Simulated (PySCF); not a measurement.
Bonds: Zr1-C2, Zr1-C3, Zr1-C4, Zr1-N5, N5-Si6. C2 carries H7, H8, H9; C3 carries H10, H11, H12; C4 carries H13, H14, H15; N5 carries H16; Si6 carries H17, H18, H19.

PySCF 2.14.0 with density-fitted response routines calculation with geometry from PBE0-D3(BJ)/def2-SVP and GIAO PBE0/pcSseg-1 (def2-TZVP on Zr) shieldings; scalar relativity only through the core potential, rapidly exchanging positions averaged, isolated molecule, one conformer.

Chemical shifts δ = σref − σ; TMS for 13C (184.41 ppm) and 1H (31.27 ppm) and 29Si (351.99 ppm); NH3 for 15N (265.67 ppm), all at this level.

```json
{"atoms": "Si6", "nucleus": "29Si", "count": "1", "δ (ppm)": "-67.9"}
{"atoms": "H7/H8/H9/H10/H11/H12/H13/H14/H15", "nucleus": "1H", "count": "9", "δ (ppm)": "?"}
{"atoms": "N5", "nucleus": "15N", "count": "1", "δ (ppm)": "161.9"}
{"atoms": "H17/H18/H19", "nucleus": "1H", "count": "3", "δ (ppm)": "4.88"}
{"atoms": "C2/C3/C4", "nucleus": "13C", "count": "3", "δ (ppm)": "38.9"}
{"atoms": "H16", "nucleus": "1H", "count": "1", "δ (ppm)": "?"}
```

**Question.** Estimate the values marked ?.

**Answer.** 
- H16: 4.51 ppm, hydrogen on a nitrogen bonded to Si, Zr
- H7/H8/H9/H10/H11/H12/H13/H14/H15: 0.78 ppm, hydrogen on a carbon bonded to Zr

Zr is described by an effective core potential, so it has no shielding of its own here; spin–orbit effects on the atoms bonded to it, which can be large, are absent, and the values of these neighbours are rough. Exchangeable OH/NH protons stand at their gas-phase positions; hydrogen bonding in a real sample shifts them, mostly to higher δ. Shifts are as computed, not scaled to solution data. Of 1211 compounds with measured shifts, 218 miss one by over three times the rms of a fit or turn the order of signals round; such compounds aren't used in these exercises. Experimental scales use liquid or dissolved standards, which lie at an offset from isolated NH3 (liquid NH3: subtract about 20 ppm). Unscaled 15N shifts of sp2 nitrogen come out 20 to 40 ppm too high even then.

Timing: the PBE0/pcSseg-1 Zr:def2-TZVP NMR shielding run behind this (19 atoms in its input) took 46 s of wall time on one thread of Arm Neoverse V1, with a peak memory of 1.1 GiB. The host was shared with other jobs, which can slow a run.
